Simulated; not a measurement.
Cost and result for the atomization energy of CH₇FSSi₂, SMILES `C[Si](F)([SiH3])S` (12 atoms, 11 bonds).

Cartesian coordinates in Å:
```
C 1.6402 0.6945 -0.6323
Si -0.1796 0.5210 -0.3117
F -0.9643 0.8387 -1.6790
Si -0.8734 -1.5930 0.4165
S -0.6701 1.9737 1.1711
H 1.9468 0.0317 -1.4448
H 1.8828 1.7211 -0.9185
H 2.2159 0.4382 0.2597
H -0.0588 -1.9934 1.5949
H -2.3039 -1.5292 0.8218
H -0.7180 -2.6201 -0.6489
H -1.9177 1.5169 1.3711
```

The species carries charge 0 and has multiplicity 1. The geometry is a stationary point of PBE0-D4/def2-TZVP. It is one conformer, not always the lowest. Program: an electronic-structure code. All runs use 4 threads of an Arm Neoverse V2 on a shared host. Times are those of one run each, without the atoms' runs, and a repeat can differ threefold. Electronic energies, without spin–orbit coupling; frozen cores. CCSD(T)/CBS adds CCSD(T) − MP2 in def2-TZVPP to the MP2 limit, and its time is that of the two runs behind it. T1 = 0.012. B3LYP takes the VWN-RPA correlation (the form of Gaussian; ORCA's B3LYP/G).

CCSD(T)/CBS is a level of theory with its own doubt, some kJ/mol a heavy atom from the limit and from the frozen cores, so smaller differences don't rank the functionals.

```
                             level  functions  wall time
   PBE-D4/def2-TZVPP (with forces)        286      2.8 s
                PBE0-D4/def2-TZVPP        286      3.8 s
r2SCAN-D4/def2-TZVPP (with forces)        286      5.5 s
 B3LYP-D4/def2-TZVPP (with forces)        286        6 s
                 B2PLYP/def2-TZVPP        286      6.5 s
                ωB97X-V/def2-TZVPP        286      9.5 s
  ωB97M-V/def2-TZVPP (with forces)        286       14 s
                    MP2/def2-QZVPP        534       25 s
                CCSD(T)/def2-TZVPP        286    3.6 min
                 CCSD(T)/CBS(def2)          –      4 min
```

(1) What atomization energy does each give, and how far from CCSD(T)/CBS? (Best estimate.)

## Answers

(1) The program gave:
| level | atomization (kJ/mol) | difference from CCSD(T)/CBS | per bond |
| --- | --- | --- | --- |
| PBE-D4/def2-TZVPP (with forces) | 4129.1 | 6.3 | 0.6 |
| PBE0-D4/def2-TZVPP | 4090.8 | -32.0 | -2.9 |
| r2SCAN-D4/def2-TZVPP (with forces) | 4125.4 | 2.6 | 0.2 |
| B3LYP-D4/def2-TZVPP (with forces) | 4101.0 | -21.8 | -2.0 |
| B2PLYP/def2-TZVPP | 4051.9 | -70.9 | -6.4 |
| ωB97X-V/def2-TZVPP | 4142.2 | 19.4 | 1.8 |
| ωB97M-V/def2-TZVPP (with forces) | 4125.5 | 2.7 | 0.2 |
| MP2/def2-QZVPP | 4107.2 | -15.6 | -1.4 |
| CCSD(T)/def2-TZVPP | 4010.3 | -112.5 | -10.2 |
| CCSD(T)/CBS(def2) | 4122.8 | 0.0 | 0.0 |

In def2-TZVPP, CCSD(T) changes the Hartree–Fock value by +914.5 kJ/mol (the triples alone add +49.5 kJ/mol) and MP2 changes it by +944.3 kJ/mol; breaking electron pairs costs correlation energy, which Hartree–Fock lacks. From PBE to PBE0 (25 % exact exchange), in def2-TZVPP and without D4, the atomization energy moves by −34.0 kJ/mol: exact exchange takes away binding that semilocal exchange gives to molecules. The D4 term adds +49.2 kJ/mol with B3LYP and +26.1 kJ/mol with PBE0; it sums over pairs of atoms, weighted by their polarisabilities, and B3LYP, whose exchange is more repulsive, gets the larger term.
